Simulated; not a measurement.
Question: Ionisation ladder of hassium, from Hs I to Hs XI. Each ion is in the ground configuration listed by NIST, and IE = E(next ion) - E(this ion). Calculated with a radial shooting solver on a logarithmic mesh with Libxc functionals: Dirac Kohn-Sham, PBE, spin-unpolarised, spherical densities, point nucleus; open shells fill j = l - 1/2 first.

species      configuration  IE, Delta-SCF (eV)  -e(HOMO) (eV)   HOMO
Hs I     [Rn] 5f14 6d6 7s2               8.358          4.122  6d5/2
Hs II    [Rn] 5f14 6d5 7s2                   ?         12.839  6d5/2
Hs III   [Rn] 5f14 6d5 7s1              26.944         21.646  6d5/2
Hs IV    [Rn] 5f14 6d4 7s1              37.668         33.137  7s1/2
Hs V         [Rn] 5f14 6d4                   ?         45.118  6d3/2
Hs VI        [Rn] 5f14 6d3                   ?         57.782  6d3/2
Hs VII       [Rn] 5f14 6d2              77.985         71.091  6d3/2
Hs VIII      [Rn] 5f14 6d1              92.122         84.969  6d3/2
Hs IX            [Rn] 5f14              156.84         140.50  6p3/2
Hs X             [Rn] 5f13                   ?         159.93  6p3/2
Hs XI            [Rn] 5f12              206.68         179.95  6p3/2

Estimate the withheld Delta-SCF values.

Answer: Hs II: 19.530 eV (NIST 18.2); Hs V: 51.393 eV (NIST 51.2); Hs VI: 64.386 eV (NIST 64.0); Hs X: 181.35 eV (NIST 174).

Beside tabulated values, note that spin-unpolarised runs miss the spin-polarisation part of the exchange energy of open shells.

Cost: 12 timed runs behind this took 0.19 to 2.6 s of wall time each (median 0.21 s), on one thread (processor not recorded).
